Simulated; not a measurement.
Reactions of `C[Si](F)(Cl)[O][AlH2]`.

Program: an electronic-structure code. Geometries: PBE0-D4/def2-TZVP. ΔE: electronic, gas phase. CBS: MP2 limit from def2 TZ/QZ plus the TZ coupled-cluster correction, frozen cores. This one scheme is used for every species. Functionals use def2-TZVPP. B3LYP here is the variant with VWN-RPA as its local correlation; programs differ in this. For Br, Ge outer-core shells are correlated without core-valence functions, which leaves a few kJ/mol of doubt a bond. Scalar relativity is left out up to krypton. Each species was taken in one conformer, which may not be the lowest. Close contacts that the SMILES don't draw, and that count in the energies: Al···S 2.49 Å in `CSC[CH2][AlH2]`.

```
                                                                             reaction  CCSD(T)/CBS(def2) (kcal/mol)
              `C[Si](F)(Cl)[O][AlH2]` + `N[SiH3]` → `N[SiH2][AlH2]` + `C[Si](O)(F)Cl`                             ?
            `C[Si](F)(Cl)[O][AlH2]` + `CCCCSC` → `CSC[CH2][AlH2]` + `CCO[Si](C)(F)Cl`                          42.4
 `C[Si](F)(Cl)[O][AlH2]` + `F[SiH2][GeH3]` → `F[SiH]([AlH2])[GeH3]` + `C[Si](O)(F)Cl`                          40.3
`C[Si](F)(Cl)[O][AlH2]` + `O[SiH2][AlH2]` → `[AlH2][O][SiH2][AlH2]` + `C[Si](O)(F)Cl`                           1.2
                   `C[Si](F)(Cl)[O][AlH2]` + `CCN` → `CC[NH][AlH2]` + `C[Si](O)(F)Cl`                          15.8
                       `C[Si](F)(Cl)[O][AlH2]` + HCl → `[AlH2][Cl]` + `C[Si](O)(F)Cl`                             ?
                   `C[Si](F)(Cl)[O][AlH2]` + `C#N` → `C[Si](F)(Cl)C#N` + `[OH][AlH2]`                             ?
                      `C[Si](F)(Cl)[O][AlH2]` + HBr → `C[Si](F)(Cl)Br` + `[OH][AlH2]`                          10.9
               `C[Si](F)(Cl)[O][AlH2]` + `N=C=O` → `C[Si](F)(Cl)N=C=O` + `[OH][AlH2]`                           9.3
```

Problem. Fill in the missing values. (Estimate.)

Solution. The program gave: `C[Si](F)(Cl)[O][AlH2]` + `N[SiH3]` → `N[SiH2][AlH2]` + `C[Si](O)(F)Cl`: +41.6 kcal/mol; `C[Si](F)(Cl)[O][AlH2]` + HCl → `[AlH2][Cl]` + `C[Si](O)(F)Cl`: -0.5 kcal/mol; `C[Si](F)(Cl)[O][AlH2]` + `C#N` → `C[Si](F)(Cl)C#N` + `[OH][AlH2]`: +26.2 kcal/mol.

Largest T1 diagnostic: 0.018, for `N=C=O`.

Wall-clock times of runs on species here (2 to 18 atoms): PBE0-D4/def2-TZVPP single point (22 runs), 0.2 to 6 s each on 2 to 4 threads, plus one NVIDIA H100 GPU for 3 of the runs; CCSD(T)/def2-TZVPP single point (22 runs), 0.25 s to 15 min each on 2 to 4 threads, plus one NVIDIA H100 GPU for 4 of the runs; PBE0-D4/def2-TZVP relaxation (22 runs), 0.65 s to 4.5 min each on 2 to 4 threads, plus one NVIDIA H100 GPU for 4 of the runs; PBE0-D4/def2-TZVP vibrational analysis (18 runs), 1.5 s to 3.7 min each on 2 to 4 threads, plus one NVIDIA H100 GPU for 2 of the runs. They ran on various AMD EPYC, Arm Neoverse and Intel Xeon processors (where recorded). Some hosts and some GPUs were shared with other jobs. The program was a development build.
